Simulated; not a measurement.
Lu, configuration [Xe] 4f14 5d1 6s2. Calculated with a radial shooting solver on a logarithmic mesh with Libxc functionals: Dirac Kohn-Sham, PW91, spin-unpolarised, spherical densities, finite nucleus; open shells are shared between the two j in proportion to 2j + 1; Fermi nuclear charge, rms radius 5.37 fm.

Normalised radial functions P(r) = r R(r) (large component), r in bohr:

r           5d3/2
0.004202   0.0002
0.004931   0.0003
0.005787   0.0004
0.006791   0.0006
0.008033   0.0010
0.009427   0.0014
0.01106    0.0021
0.01298    0.0032
0.01536    0.0048
0.01802    0.0071
0.02115    0.0103
0.02482    0.0149
0.02912    0.0214
0.03445    0.0307
0.04043    0.0424
0.04744    0.0574
0.05568    0.0757
0.06586    0.0978
0.07729    0.1201
0.0907     0.1405
0.1064     0.1547
0.1259     0.1569
0.1478     0.1407
0.1734     0.1021
0.2035     0.0405
0.2407    -0.0432
0.2825    -0.1280
0.3315    -0.1998
0.389     -0.2390
0.4601    -0.2286
0.54      -0.1644
0.6337    -0.0543
0.7436     0.0859
0.8727     0.2358
1.032      0.3820
1.211      0.4939
1.422      0.5692
1.668      0.6051
1.973      0.6039
2.316      0.5734
2.718      0.5235
3.189      0.4612
3.773      0.3865
4.427      0.3103
5.195      0.2347
6.097      0.1673
7.212      0.1113
8.464      0.0710
9.932      0.0400
11.66      0.0194
13.79      0.0079
16.18      0.0029
18.99      0.0009

5d3/2: eigenvalue -2.000 eV, 2 radial nodes at r = 0.221, 0.676 bohr, <r> = 2.82 bohr, 90 % of the charge inside 4.79 bohr.

The calculation behind this took 0.23 s of wall time on one thread (processor not recorded).
